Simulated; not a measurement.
Results of a calculation; reference values are marked as such.
Np4+, configuration [Hg] 5f4 6p5 (not the ground configuration). Code: a radial shooting solver on a logarithmic mesh with Libxc functionals. Model: Dirac Kohn-Sham, PBE, spin-unpolarised, spherical densities, finite nucleus; open shells fill j = l - 1/2 first; Fermi nuclear charge, rms radius 5.7436 fm.

Radial electron density D(r) = 4 pi r^2 rho(r):

r (bohr),D(r) (e/bohr)
0.001301,33.94
0.001502,40.44
0.001749,48.33
0.00202,56.82
0.002333,66.26
0.002716,77.17
0.003137,88.20
0.003622,99.60
0.004217,111.6
0.00487,122.2
0.005624,131.6
0.006548,139.3
0.007562,143.8
0.008733,145.2
0.01017,143.3
0.01174,138.9
0.01356,133.4
0.01579,128.5
0.01823,127.1
0.02105,130.7
0.02451,140.6
0.02831,154.3
0.03269,168.5
0.03806,178.8
0.04395,179.7
0.05076,171.4
0.05909,157.2
0.06825,147.1
0.07882,147.5
0.09176,159.5
0.106,172.6
0.1224,174.4
0.1425,157.0
0.1645,130.6
0.19,111.4
0.2212,110.9
0.2555,122.2
0.295,126.8
0.3435,111.8
0.3967,84.45
0.4581,59.36
0.5333,45.31
0.6159,41.12
0.7113,38.03
0.8281,31.67
0.9564,24.15
1.104,17.86
1.286,13.37
1.485,10.24
1.715,7.338
1.996,4.476
2.306,2.349
2.663,1.016
3.1,0.3329
3.58,0.09032
4.135,0.01860
4.813,0.002518
5.559,0.0002696

D(r) has 4 maxima, at r = 0.00866, 0.0416, 0.116, 0.286 bohr, and minima at 0.0178, 0.0733, 0.206 bohr, inside which lie 2.08, 10.93, 30.25 electrons.

Timing: the calculation behind this needed 0.2 s of wall time on one thread (processor not recorded).
